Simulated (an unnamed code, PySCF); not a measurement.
Energy difference R1 → P1, each structure at its B3LYP-D3(BJ)/def2-TZVP stationary point, reached from a drawn start; harmonic modes at that level show minima.
R1, AlBFH5O (SMILES B[O][AlH2-][FH+]) (charge 0, multiplicity 1):
```xyz
9

Al     0.955     0.383    -0.553
O     -0.704     0.048    -0.412
B     -1.972    -0.305    -0.208
H      1.435     1.737     0.121
H      1.760    -0.382    -1.662
H     -2.245    -1.069     0.681
H     -2.839     0.143    -0.909
F      1.689    -0.623     1.178
H      1.921     0.068     1.764
```
P1, AlBFH5O (SMILES BO.[F][AlH2]) (charge 0, multiplicity 1, Z-matrix in Å and degrees):
```
B
O 1 1.3397
H 2 0.9634 1 114.49
H 1 1.1856 2 125.94 3 -7.72
H 1 1.2277 4 119.22 2 168.24
Al 5 1.9692 1 111.34 4 91.27
F 6 1.6880 5 85.77 1 -4.06
H 6 1.5703 7 116.31 1 -97.45
H 6 1.5718 8 125.50 5 -107.61
```

P less R. No zero-point or thermal terms. One arrangement of each flexible species, with no search for the lowest. No counterpoise correction.

Cores are frozen in the correlated methods.

Programs: unnamed code; PySCF for the D3/D4 terms. Each number belongs to the level named beside it.

| level | reaction energy (kcal/mol) |
|---|---|
| PBE/def2-TZVPPD | -11.81 |
| PBE-D3(BJ)/def2-TZVPPD | -12.10 |
| revPBE/def2-TZVPPD | -11.50 |
| B97M-V/def2-TZVPPD | -10.65 |
| B3LYP/def2-TZVPPD | -9.80 |
| BHLYP-D4/def2-TZVPPD | -8.97 |
| CAM-B3LYP-D3(BJ)/def2-TZVPPD | -9.62 |
| CAM-B3LYP-D4/def2-TZVPPD | … |
| CCSD/aug-cc-pV(T+d)Z | … |

Fill in the missing entries.


- CAM-B3LYP-D4/def2-TZVPPD, reaction energy (kcal/mol): -9.56
- CCSD/aug-cc-pV(T+d)Z, reaction energy (kcal/mol): -9.38
